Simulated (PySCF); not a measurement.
Isomers of [C7H13O]+ (charge +1), one GFN2-xTB conformer each. Single-point energies are computed at PBE0/pcSseg-1 (PySCF, gas phase, no added dispersion term), electronic only.

```
          SMILES  GFN2-xTB relative energy (kcal/mol)
C=C(OC)[C+](C)CC                                 12.7
 C=C(C)[CH+]COCC                                 32.5
   COC[C+]1CCCC1                                  0.0
```

Conformers: `[CH2:1]=[C:2]([O:3][CH3:4])[C+:5]([CH3:6])[CH2:7][CH3:8]` (charge +1) with C1–C2–O3–C4 -1°, C1–C2–C5–C6 5°, C2–C5–C7–C8 179°; `[CH2:1]=[C:2]([CH3:3])[CH+:4][CH2:5][O:6][CH2:7][CH3:8]` (charge +1) with C1–C2–C4–C5 178°, C2–C4–C5–O6 -7°, C4–C5–O6–C7 180°, C5–O6–C7–C8 -77°; `[CH3:1][O:2][CH2:3][C+:4]1[CH2:5][CH2:6][CH2:7][CH2:8]1` (charge +1) with C1–O2–C3–C4 -179°, O2–C3–C4–C5 178°, C3–C4–C5–C6 164°, C4–C5–C6–C7 30°, C5–C6–C7–C8 -33°, C6–C7–C8–C4 24°.

What does PBE0/pcSseg-1 give for the same structures?

| SMILES | PBE0/pcSseg-1 E (Eh) | PBE0/pcSseg-1 (kcal/mol) | GFN2-xTB (kcal/mol) | point group |
| --- | --- | --- | --- | --- |
| COC[C+]1CCCC1 | -349.02754 | 0.0 | 0.0 | C1 |
| C=C(OC)[C+](C)CC | -349.01893 | 5.4 | 12.7 | near Cs |
| C=C(C)[CH+]COCC | -348.99597 | 19.8 | 32.5 | C1 |

Both levels put the same isomer lowest; measured from each level's own lowest isomer, the values differ by up to 12.7 kcal/mol (C=C(C)[CH+]COCC: 32.5 against 19.8). 

Which frontier levels and rotational constants go with these structures?

```json
{"SMILES": "COC[C+]1CCCC1", "HOMO (eV, PBE0/pcSseg-1)": "-12.16", "LUMO (eV)": "-8.23", "A, B, C (MHz)": "5610, 1055, 924.8"}
{"SMILES": "C=C(OC)[C+](C)CC", "HOMO (eV, PBE0/pcSseg-1)": "-12.11", "LUMO (eV)": "-8.34", "A, B, C (MHz)": "3427, 1318, 975.1"}
{"SMILES": "C=C(C)[CH+]COCC", "HOMO (eV, PBE0/pcSseg-1)": "-11.94", "LUMO (eV)": "-8.80", "A, B, C (MHz)": "4990, 951.8, 865.4"}
```

Time and hardware: 3 timed runs behind this (PBE0/pcSseg-1 NMR shielding; inputs of 21 atoms) needed 35 to 62 s of wall time each, on one thread of Arm Neoverse V1 (where recorded). Some hosts were shared, so the times are rough.
